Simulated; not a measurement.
Reactions of C₂H₉BSSi (`BCSC[SiH3]`).

Calculated with an electronic-structure code (gas phase, PBE0-D4/def2-TZVP geometries, no zero-point term in ΔE). CCSD(T)/CBS adds triple-zeta CCSD(T) − MP2 to the extrapolated MP2 energy (def2 sets, frozen cores). This one scheme is used for every species. DFT in def2-TZVPP. For Ge outer-core shells are correlated without core-valence functions, which leaves a few kJ/mol of doubt a bond. Scalar relativity is left out up to krypton. One conformer a species, not always the lowest.

```csv
reaction,MP2/CBS(def2) (eV),r2SCAN-D4 (eV)
`BCSC[SiH3]` + `[OH][GeH2][SiH2][SiH3]` → `[BH2][GeH2][SiH2][SiH3]` + `OCSC[SiH3]`,1.08,0.98
`BCSC[SiH3]` + `C=N` → `BCN=C` + `[SiH3]CS`,0.17,0.09
`BCSC[SiH3]` + `C#CO` → `C#COC[SiH3]` + `BCS`,0.68,0.56
`BCSC[SiH3]` → `BC(C)[SiH2]S`,-1.32,-1.34
`BCSC[SiH3]` + `FC[SiH2]S` → `BC[SiH2]S` + `FCSC[SiH3]`,-0.54,-0.56
`BCSC[SiH3]` → `CBS[SiH2]C`,-2.80,-2.85
```

Task: Give the CCSD(T)/CBS values in the same order. (Best estimate.)

Result: Computed: 0.99, 0.14, 0.60, -1.29, -0.52, -2.74 eV.

Largest T1 diagnostic: 0.013, for `[BH2][GeH2][SiH2][SiH3]`.

Wall-clock times of runs on species here: CCSD(T)/def2-TZVPP single point (15 runs), 2.5 s to 12 min each. They ran on 2 to 4 threads of various AMD EPYC, Arm Neoverse and Intel Xeon processors (where recorded). Some shared hosts; development build.
